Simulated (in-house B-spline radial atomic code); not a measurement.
Radial electron density of the nobelium ion No⁷⁺, [Xe] 4f14 5d10 5f10 6s1 6p6. Level of theory: Dirac-Hartree-Fock, average of configuration, Fermi nucleus of rms radius 5.89892 fm; calculated with an all-electron radial atomic-structure program (B-spline basis).

Columns: r (bohr), 4πr²n(r) (electrons per bohr), bar.

```
0.000196    4.747 #
0.000243    6.513 #
0.000302    8.867 ##
0.000375    11.93 ###
0.000465    15.89 ###
0.000577    20.99 #####
0.000715    27.45 ######
0.000888    35.66 ########
  0.0011    45.73 ##########
 0.00137    58.28 #############
  0.0017    72.93 ################
  0.0021    89.34 ###################
 0.00261    107.8 #######################
 0.00324    126.8 ############################
 0.00402    144.6 ###############################
 0.00499      159 ###################################
 0.00619    167.7 ####################################
 0.00768    168.9 #####################################
 0.00952      163 ###################################
  0.0118    153.2 #################################
  0.0147      146 ################################
  0.0182    149.2 ################################
  0.0226    165.7 ####################################
   0.028    188.4 #########################################
  0.0347    202.2 ############################################
  0.0431    194.7 ##########################################
  0.0535    173.6 ######################################
  0.0664      166 ####################################
  0.0823    184.9 ########################################
   0.102    201.7 ############################################
   0.127    179.2 #######################################
   0.157    140.2 ###############################
   0.195    135.7 ##############################
   0.242    152.4 #################################
     0.3    131.2 #############################
   0.373    81.08 ##################
   0.463    56.43 ############
   0.574    54.93 ############
   0.712    46.63 ##########
   0.883    31.51 #######
     1.1    19.71 ####
    1.36    11.64 ###
    1.69    5.186 #
    2.09    1.529 
     2.6    0.244 
    3.22  0.01986 
       4 0.0006397 
    4.96 7.039e-06
```

On this grid the curve has 4 maxima, near 0.00768, 0.0347, 0.102, 0.242 bohr.

The 5f5/2 radial function P(r) = rR(r), positive near the nucleus, with its small component Q(r) (sign convention: Q ≈ (P' + κP/r)/2c):

```
r (bohr)          P          Q
  0.0147   0.001326   0.001802
  0.0226   0.005549   0.005088
  0.0347    0.02152    0.01287
  0.0535     0.0748    0.02799
  0.0823     0.2137    0.04783
   0.127     0.4614    0.05685
   0.195     0.6302    0.03478
     0.3     0.2979  -0.008239
   0.463    -0.5876   -0.03051
   0.712     -1.162   -0.01937
     1.1    -0.8838  -0.004554
    1.69    -0.3342  0.0001103
     2.6   -0.05217  0.0001951
       4  -0.002041  1.245e-05
```

Timing: the run behind this took 1.7 s of wall time on one thread (processor not recorded).
